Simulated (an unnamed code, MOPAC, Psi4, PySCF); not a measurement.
Noncovalent pair: CH2O (SMILES C=O) (first 4 atoms) with GeH4 (SMILES [GeH4]); geometry from B3LYP-D3(BJ)/def2-TZVP, rigid monomers moved along the line of their centres of mass till O2···Ge5 is 4.55 Å.
(charge 0, multiplicity 1):
```json
[
 {"atom": "C", "x (Å)": "0.3917", "y (Å)": "-0.2763", "z (Å)": "-0.1906"},
 {"atom": "O", "x (Å)": "0.8273", "y (Å)": "0.5195", "z (Å)": "0.5945"},
 {"atom": "H", "x (Å)": "-0.2521", "y (Å)": "-1.1179", "z (Å)": "0.1281"},
 {"atom": "H", "x (Å)": "0.6116", "y (Å)": "-0.2092", "z (Å)": "-1.2728"},
 {"atom": "Ge", "x (Å)": "-0.4287", "y (Å)": "-0.3284", "z (Å)": "4.8867"},
 {"atom": "H", "x (Å)": "-0.9950", "y (Å)": "-1.3033", "z (Å)": "3.8407"},
 {"atom": "H", "x (Å)": "-0.9153", "y (Å)": "1.0953", "z (Å)": "4.5939"},
 {"atom": "H", "x (Å)": "1.1030", "y (Å)": "-0.3886", "z (Å)": "4.8832"},
 {"atom": "H", "x (Å)": "-0.9464", "y (Å)": "-0.7631", "z (Å)": "6.2712"}
]
```

Interaction energies are E(AB) − E(A) − E(B) at the monomers' geometry in the complex; basis-set methods are counterpoise corrected.

Cores are frozen in the correlated methods. Filled d and f shells under p-block atoms count as core. CBS: X⁻³ extrapolation of the correlation energy, Hartree–Fock from the larger set. The state reached by PM7 isn't checked; PM7 holds dispersion and hydrogen-bond terms.

Codes used: unnamed code; MOPAC for PM7 (differences of heats of formation); Psi4 for SAPT; PySCF for the dispersion terms.

```json
[
 {"level": "PM7", "interaction energy (kJ/mol)": "-1.1"},
 {"level": "r2SCAN-D4/def2-TZVPPD", "interaction energy (kJ/mol)": "-2.0"},
 {"level": "B3LYP/def2-TZVPPD", "interaction energy (kJ/mol)": "…"},
 {"level": "B3LYP-D3(BJ)/def2-TZVPPD", "interaction energy (kJ/mol)": "-2.1"},
 {"level": "PBE0/def2-TZVPPD", "interaction energy (kJ/mol)": "-1.3"},
 {"level": "MP2/aug-cc-pVDZ", "interaction energy (kJ/mol)": "-2.2"},
 {"level": "CCSD(T)/aug-cc-pVDZ", "interaction energy (kJ/mol)": "-2.2"},
 {"level": "MP2/CBS(aug-cc-pVDZ, aug-cc-pVTZ) + ΔCCSD(T)/aug-cc-pVDZ", "interaction energy (kJ/mol)": "-2.3"},
 {"level": "SAPT0/aug-cc-pVDZ", "interaction energy (kJ/mol)": "-2.5"}
]
```

**Question.** Fill in the missing entries.

**Answer.** 
- B3LYP/def2-TZVPPD, interaction energy (kJ/mol): -0.5
